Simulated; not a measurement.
The einsteinium ion Es5+, 94 electrons, occupied as [Hg] 5f(5/2: 6, 7/2: 3) 6p(1/2: 2, 3/2: 3) (not the ground configuration). Method: Dirac Kohn-Sham, PBE, spin-unpolarised, spherical densities, finite nucleus; Fermi nuclear charge, rms radius 5.85 fm (estimated from 0.836 A^(1/3) + 0.57 fm); computed with a radial shooting solver on a logarithmic mesh with Libxc functionals.

Normalised radial functions P(r) = r R(r) (large component), r in bohr:

```
   r/bohr * 5f5/2 (the largest magnitude, 1.05, reaches the edge; | marks zero)
 0.001633                             *
 0.002178                             *
 0.002905                             *
 0.003906                             *
 0.005209                             *
 0.007004                             *
 0.009341                             *
  0.01256                             *
  0.01675                             *
  0.02234                             *
  0.03004                             *
  0.04006                             |*
  0.05386                             | *
  0.07184                             |  *
  0.09581                             |     *
   0.1288                             |         *
   0.1718                             |             *
    0.231                             |             *
   0.3081                             |       *
   0.4109                        *    |
   0.5525          *                  |
   0.7369  *                          |
   0.9907   *                         |
    1.321          *                  |
    1.777                  *          |
    2.369                        *    |
     3.16                            *|
    4.249                             *
```

5f5/2: eigenvalue -65.510 eV, 1 radial node at r = 0.374 bohr, <r> = 1.03 bohr, 90 % of the charge inside 1.59 bohr.

Time and hardware: the calculation behind this needed 0.24 s of wall time on one thread (processor not recorded).
